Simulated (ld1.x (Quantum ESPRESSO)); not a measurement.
## Pt (Z = 78): TM pseudisation with PBEsol, scalar-relativistic reference atom.

* Element: platinum (Pt)
* Generator: ld1.x (Quantum ESPRESSO) 7.5
* Type: norm-conserving Troullier–Martins (Kleinman–Bylander form)
* Functional: PBEsol
* Relativity: scalar-relativistic
* Frozen core: [Kr] 4d10
* Valence charge: 32
* Reference configuration: 4f14 5s2 5p6 5d9 6s1 6p0
* Partial waves: 5s (bound): rc 1.70 bohr; 5p (bound): rc 1.15 bohr; 5d (bound): rc 1.60 bohr; 4f (bound): rc 0.95 bohr
* Local potential: all-electron potential smoothed inside 1.60 bohr (lloc = -1)
* Core correction: a·sin(br)/r model core inside 0.55 bohr

Occupied shells without a wave of their own: 6s. They enter only through the test configuration that unscreens the potential, and ld1.x also counts them in the model core charge.

All-electron outer shells of the reference configuration (PBEsol, scalar-relativistic, ld1.x):

| shell | level (eV) | outermost node (bohr) | outermost maximum (bohr) |
| --- | --- | --- | --- |
| 4p | -519.53 | 0.22 | 0.41 |
| 4d | -306.68 | 0.20 | 0.42 |
| 5s | -101.88 | 0.49 | 0.87 |
| 4f | -70.14 | – | 0.38 |
| 5p | -56.04 | 0.53 | 0.98 |
| 5d | -6.17 | 0.57 | 1.26 |
| 6s | -5.70 | 1.14 | 2.38 |
| 6p | -0.78 | 1.36 | 3.60 |

Q: Does the potential have ghost states?

A: No extra level below or beside the all-electron valence levels (s, p, d, f tested).

Q: Tests: 4f14 5s2 5p6 5d9 6s0 6p0; 4f14 5s2 5p6 5d8 6s0 6p0; 4f14 5s2 5p6 5d7 6s0 6p0; 4f14 5s1 5p6 5d9 6s1 6p0; 4f13 5s2 5p6 5d10 6s1 6p0; 4f14 5s2 5p6 5d9 6s0.5 6p0; 4f13 5s2 5p6 5d10 6s0 6p0. Which has the largest error in its energy relative to the reference configuration, and how large is it?

A: 4f13 5s2 5p6 5d10 6s0 6p0, with -1068 meV (all-electron minus pseudo) on +78.21 eV.

ld1.x takes every shell without a wave as core, so the model core holds the 6s electrons as well and exchange and correlation see them twice. This cancels in the reference configuration, but the file is broken for other ones, and its errors say nothing about a proper core correction.

Cost: the calculation behind this needed 1.9 s on one thread (processor not recorded).
